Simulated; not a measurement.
Two structures of C2H6O2Si, singlet, reached by relaxing down either side of one saddle point (PBE0-D4/def2-TZVP). Energies are electronic, without zero-point energy. Program: an electronic-structure code. Basis: def2-TZVPP and def2-QZVPP. Cores are frozen in the correlated methods. Extrapolation: Hartree–Fock as exp(−7.88 √X), correlation as X^−2.97. First:

H1  (2.155, -2.253, 0.021)
Si2  (1.364, -1.304, 0.835)
C3  (0.244, -0.302, -0.365)
O4  (-0.522, 0.577, 0.300)
C5  (-1.391, 1.374, -0.506)
O6  (0.220, -0.431, -1.560)
H7  (0.505, -2.026, 1.805)
H8  (2.252, -0.363, 1.560)
H9  (-1.928, 2.019, 0.185)
H10  (-2.086, 0.741, -1.060)
H11  (-0.814, 1.969, -1.216)
(Å)

Second:

H1  (1.535, -0.717, -1.177)
Si2  (0.936, -1.693, 1.299)
C3  (0.300, -0.357, 0.170)
O4  (-0.762, 0.353, 0.438)
C5  (-1.380, 1.134, -0.588)
O6  (0.722, -0.205, -1.079)
H7  (0.913, -0.942, 2.595)
H8  (2.368, -1.565, 0.827)
H9  (-2.227, 1.617, -0.108)
H10  (-1.720, 0.494, -1.403)
H11  (-0.686, 1.881, -0.974)
(Å)

Question: Which bonds change from the first to the second?

Answer: C₂H₆O₂Si (COC(=O)[SiH3]) → C₂H₆O₂Si (COC(O)=[SiH2]); bonds formed: H1–O6; bonds broken: H1–Si2.

Question: Give the saddle point's structure and its height above each. (Judge from chemistry; the value comes from the calculation.)

Answer: Computed: 256.5 kJ/mol above the first and 78.5 kJ/mol above the second (CCSD(T) at an estimated basis limit (MP2 extrapolated from triple and quadruple zeta, plus CCSD(T) − MP2 in triple zeta)).
```
atom    x (Å)    y (Å)    z (Å)
  H1   1.2320  -1.4025  -0.8868
 Si2   1.5305  -1.4584   0.9687
  C3   0.2625  -0.2649   0.0652
  O4  -0.5753   0.6531   0.4131
  C5  -1.3361   1.3031  -0.6223
  O6   0.3956  -0.5700  -1.1599
  H7   0.6905  -2.1355   2.0159
  H8   2.3692  -0.5196   1.7908
  H9  -1.9659   2.0245  -0.1091
 H10  -1.9397   0.5695  -1.1556
 H11  -0.6634   1.8008  -1.3199
```

The T1 diagnostic stays at or below 0.021. The restricted Hartree–Fock reference is unstable towards an unrestricted one at one or more of these structures. The start structure is not quite a true minimum (one mode of 29i cm⁻¹).

For scale, one of the runs: CCSD(T)/def2-TZVPP, 250 basis functions, launched by `dft run in.yaml --threads 4 --pin off --events-out ev --progress --plain --max-ram 9574MiB`. Hardware: 4 CPU threads of an Arm Neoverse V2, shared host. Wall time 120 s; peak host memory 5.5 GiB.
